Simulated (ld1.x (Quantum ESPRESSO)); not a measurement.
Pseudopotential generation for holmium: PAW, LDA (PZ), scalar-relativistic.

Ho, PAW, made with ld1.x (Quantum ESPRESSO) 7.5 (LDA (PZ), scalar-relativistic). Core [Kr] 4d10, reference 4f11 5s2 5p6 5d0 6s1 6p0 (charge +1). Waves: 5s (bound): rcut 0.40, rcutus 0.50 bohr; 6s (bound): rcut 0.40, rcutus 0.50 bohr; 5p (bound): rcut 2.65, rcutus 3.00 bohr; 6p (bound, empty): rcut 2.65, rcutus 3.00 bohr; 5d (bound, empty): rcut 1.85, rcutus 2.50 bohr; 5d channel at 2.5 Ry: rcut 1.85, rcutus 2.50 bohr; 4f (bound): rcut 0.80, rcutus 0.85 bohr; 4f channel at 1.35 Ry: rcut 0.80, rcutus 0.85 bohr. Local part: all-electron potential smoothed inside 2.30 bohr (lloc = -1). Core correction: a·sin(br)/r model core inside 0.45 bohr. Augmentation charge: BESSEL, radius 0.45 bohr.

All-electron outer shells of the reference configuration (LDA (PZ), scalar-relativistic, ld1.x):

```csv
shell,level (eV),outermost node (bohr),outermost maximum (bohr)
4p,-308.95,0.27,0.51
4d,-165.59,0.25,0.52
5s,-57.19,0.62,1.13
5p,-32.64,0.66,1.29
4f,-9.95,–,0.52
6s,-9.23,1.54,3.14
5d,-7.04,0.75,2.00
6p,-5.60,1.86,4.09
```

Problem. Does the generator finish with these settings?

Solution. No. ld1.x (Quantum ESPRESSO) 7.5 stopped with "new_paw_hamiltonian: negative rho": the pseudo-density turned negative during the self-consistent test, most likely because a state had been found with a wrong node count and its wave set to zero before. The 5s radius of 0.50 bohr lies inside the outermost node of the all-electron wave at 0.62 bohr. Before that it printed "Warning: n=1, l=0 expected 0 nodes, found 1".

The calculation behind this lasted 0.63 s of wall time on one thread (processor not recorded).
